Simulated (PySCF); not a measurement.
From one molecule to another.

First species: GeIMe3, C3H9GeI.
Geometry (PBE0-D3(BJ)/def2-SVP, Å), atoms numbered from 1 in this order:
```xyz
14
C3H9GeI angstrom
Ge     0.0044   -0.0032    0.3683
I      0.0467    0.0024    2.9198
C      1.8608   -0.0139   -0.2189
H      2.3949    0.8568    0.1867
H      1.9010    0.0239   -1.3189
H      2.3644   -0.9284    0.1244
C     -0.9267    1.6183   -0.1764
H     -1.9587    1.6112    0.2013
H     -0.9500    1.6818   -1.2755
H     -0.4124    2.5051    0.2198
C     -0.9474   -1.6150   -0.1672
H     -1.9781   -1.5941    0.2136
H     -0.4428   -2.5054    0.2321
H     -0.9754   -1.6835   -1.2661
```

Second species: C₈H₉Cl.
Atom-mapped SMILES: `[Cl:1][CH2:2][C@H:3]1[C@H:4]2[CH:5]=[CH:6][C@@H:7]1[CH:8]=[CH:9]2` (hydrogens: H10, H11 on C2; H12 on C3; H13 on C4; H14 on C5; H15 on C6; H16 on C7; H17 on C8; H18 on C9)

Structure used (PBE0-D3(BJ)/def2-SVP), in Å, numbered top down from 1:
```xyz
18
C8H9Cl angstrom
Cl     3.0401   -0.4501   -1.1491
C      1.9981    0.1344    0.1868
C      0.6497   -0.5447    0.1462
C     -0.4228   -0.0058    1.1392
C     -0.6704    1.3722    0.5120
C     -0.5790    1.2200   -0.8127
C     -0.2684   -0.2569   -1.0761
C     -1.4892   -1.0612   -0.6171
C     -1.5807   -0.9138    0.7083
H      2.5215   -0.0995    1.1244
H      1.9191    1.2236    0.0826
H      0.7962   -1.6284    0.2725
H     -0.1747   -0.0150    2.2090
H     -0.9300    2.2730    1.0692
H     -0.7413    1.9703   -1.5871
H      0.1355   -0.5012   -2.0662
H     -2.1641   -1.6008   -1.2822
H     -2.3471   -1.3031    1.3794
```

Levels: PBE0/def2-SVPD for HOMO energy, LUMO energy, HOMO–LUMO gap and static isotropic polarisability; TDDFT PBE0/def2-SVPD for lowest singlet excitation. Geometries: PBE0-D3(BJ)/def2-SVP. Each species is one conformer at its optimised geometry, gas phase (atoms past krypton carry core potentials, spin–orbit coupling is left out). Electronic properties by PySCF.

| property | column X | column Y |
| --- | --- | --- |
| HOMO energy | -6.76 eV | -7.14 eV |
| LUMO energy | -0.70 eV | -0.32 eV |
| HOMO–LUMO gap | 6.06 eV | 6.82 eV |
| lowest singlet excitation | 4.94 eV | 5.47 eV |
| static isotropic polarisability | 97.3 au | 104.9 au |

Which column belongs to which species?

Column X is the second species and column Y the first. The first has 14 atoms and 112 electrons, the second 18 and 74.

How does each property change from the first species to the second?

HOMO energy +0.38 eV; LUMO energy -0.38 eV; HOMO–LUMO gap -0.76 eV; lowest singlet excitation -0.53 eV; static isotropic polarisability -7.6 au.

On the first: No computed singlet falls in the visible range (750 to 380 nm, 1.65 to 3.26 eV); S1 lies 2.21 eV above its blue end. In wavenumbers S1 is 44100 cm⁻¹ (1 eV = 8065.54 cm⁻¹). Atoms past krypton carry effective core potentials; spin–orbit coupling is left out.

On the second: The polarisability is 14.41 Å³ as a volume (1 au = 0.148185 Å³), or 1.31 au for each of the 74 electrons. In wavenumbers S1 is 39900 cm⁻¹ (1 eV = 8065.54 cm⁻¹).

Of two timed runs behind this (TDDFT PBE0/def2-SVPD; inputs of 14 to 18 atoms), the shorter took 2.1 min of wall time and the longer 3.5 min, on one thread of Arm Neoverse N1 or Intel Xeon at 2.5 GHz. The hosts were shared, so the times are rough.
